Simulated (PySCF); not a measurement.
# Correlation energy of Be (beryllium, neutral)

[He] 2s1 2p1, high-spin 3P determinant (an excited configuration). Calculation: PySCF 2.14, in dyall-acv3z (15s9p4d2f, 76 functions); scalar relativity by spin-free X2C-1e. Frozen: nothing; 4 electrons correlated; the 5 highest virtual orbitals of each spin left out.

| level | correlation energy (mhartree) |
| --- | --- |
| CCSD | -49.94 |
| (T) | -0.07 |
| CCSD(T) | -50.01 |

Diagnostics: T1 = 0.0037, D1 = 0.0094, largest double amplitude 0.025.

Cost of the coupled-cluster step: of the order of 6 core-seconds, for 4 correlated electrons.
